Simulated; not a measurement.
A rate constant, worked out

An elementary step of C$_{2}$H$_{7}$BO, singlet (C₂H₇BO ([CH3][BH][O][CH3]) → C₂H₅BO ([CH3][B]1[CH2][O]1) + H₂; B–H, C–H broken or loosened, B–C, H–H formed or tightened). The start structure is the reactant molecule, and the electronic barrier above it is 2.835 eV by CCSD(T) at an estimated basis limit (MP2 extrapolated from triple and quadruple zeta, plus CCSD(T) − MP2 in triple zeta). Program: an electronic-structure code. Basis: def2-TZVPP and def2-QZVPP. Cores are frozen in the correlated methods. Extrapolation: Hartree–Fock as exp(−7.88 √X), correlation as X^−2.97. Harmonic wavenumbers at PBE0-D4/def2-TZVP, in cm⁻¹:

Start: 99, 142, 189, 265, 452, 681, 770, 985, 1026, 1035, 1149, 1189, 1215, 1320, 1396, 1452, 1454, 1489, 1494, 1511, 2531, 3037, 3038, 3096, 3119, 3124, 3138.

Saddle: 812i, 157, 287, 346, 626, 762, 806, 866, 898, 969, 1009, 1115, 1146, 1196, 1221, 1316, 1395, 1459, 1472, 1504, 2190, 2314, 3045, 3077, 3117, 3121, 3163.

Question: Work out the transition-state-theory rate constant at 800 K from these numbers alone (harmonic vibrations; rotation, path degeneracy and anharmonicity left out), and the Wigner tunnelling factor. Use 1 cm⁻¹ = 1.2398 × 10⁻⁴ eV and k_B = 8.617 × 10⁻⁵ eV/K.

Answer: Zero-point energies, half the sums: start 40396/2 cm⁻¹ = 2.5042 eV; saddle, real modes only, 38577/2 cm⁻¹ = 2.3915 eV.
Barrier with zero-point energy: 2.835 + 2.3915 − 2.5042 = 2.7223 eV.
k_BT = 0.06894 eV, so the barrier is 39.49 k_BT.
Vibrational partition functions from the zero-point level, ln q = −Σ ln(1 − exp(−hν/k_BT)): start 8.226, saddle 5.839.
k = (k_BT/h) exp(ln q‡ − ln q) exp(−E0/k_BT), with log₁₀(k_BT/h in s⁻¹) = 13.22: log₁₀ k = 13.22 + (-2.387 − 39.49)/2.3026 = -4.97, so k ≈ 1 × 10^(-5) s⁻¹.
Wigner factor: 1 + (hν‡/k_BT)²/24 = 1 + (1.46)²/24 = 1.09. A change of 1 kcal/mol (0.043 eV) in the barrier would change k by a factor of 1.9 at this temperature.

T1 diagnostic: at most 0.015.

Labels in which every atom is bracketed show which atoms are joined, not bond orders.

For scale, one of the runs: CCSD(T)/def2-TZVPP, 222 basis functions, launched by `dft run in.yaml --threads 4 --pin off --events-out ev --progress --plain --max-ram 9574MiB`. Time: 88 s of wall clock on 4 CPU threads of an Intel Xeon; the host was shared. Peak host memory: 3.7 GiB.
